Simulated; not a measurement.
Abridged output of a molecular run:

```
Functional definition: HF
1489 factors; integrals over basis functions are off by at most 1.1e-3 eV
mean field evaluation 1: about -75515.2009 eV, gradient 3.3e1 eV
mean field evaluation 2: about -75515.4013 eV, gradient 3.3e1 eV
mean field evaluation 4: about -75518.2061 eV, gradient 4.1e0 eV
mean field evaluation 8: about -75518.2627 eV, gradient 2.5e-1 eV
mean field -75518.26315390 eV, -2775.2449827885 hartree, gradient 2.2e-6 eV, S^2 0.000000; 0 other end points of the search recorded, 0 dependent functions left out
13 core orbitals not correlated: weight in the atoms' cores, before any rotation towards them, 1.000 or more for the frozen orbitals, at most 0.000 for the correlated occupied ones
reference -75518.26315390 eV, -2775.2449827885 hartree; 20, 20 occupied and 209, 209 virtual orbitals, 1489 factors
second order -26.25256664 eV of doubles, -0.00000000 eV of singles
cycle   1  -26.51244404 eV  change   -2.6e-1 eV  update   1.0e-1
cycle   2  -27.11824710 eV  change   -6.1e-1 eV  update   3.0e-2
cycle   3  -27.23965995 eV  change   -1.2e-1 eV  update   1.4e-2
cycle   4  -27.22748136 eV  change    1.2e-2 eV  update   3.1e-3
cycle   5  -27.22587926 eV  change    1.6e-3 eV  update   1.4e-3
cycle   6  -27.22657421 eV  change   -6.9e-4 eV  update   4.4e-4
cycle   7  -27.22632084 eV  change    2.5e-4 eV  update   1.8e-4
cycle   8  -27.22623657 eV  change    8.4e-5 eV  update   5.8e-5
cycle   9  -27.22625683 eV  change   -2.0e-5 eV  update   2.5e-5
perturbative correction -0.97835427 eV, -0.0359538564 hartree
Total energy: -75546.46776500 eV, -2776.2814831288 hartree
```

Its atoms:

```xyz
10

B    -0.075   -0.255   -1.503
C    -0.541   -0.142   -0.021
C     0.524    0.281    0.946
F     0.939    1.545    0.657
Br   -0.112    0.262    2.799
H     1.085   -0.276   -1.793
H    -0.895   -0.382   -2.363
H    -0.891   -1.152    0.244
H    -1.428    0.492    0.088
H     1.396   -0.373    0.946
```

Task: Which basis set was used?
A. def2-SVP
B. def2-QZVPP
C. def2-TZVPP
D. cc-pV(Q+d)Z

Result: C. It gives 242 functions.

Task: Write the keys of the input that set method, charge and spin (a neutral closed shell needs none for the last two).

Result: 
```yaml
correlation: {method: ccsd_t}
```

Wall-clock time of a run on this molecule (10 atoms): CCSD(T)/def2-TZVPP single point, 3.4 min. It ran on 4 threads of Arm Neoverse V2. The host was shared with other jobs. The program was a development build.
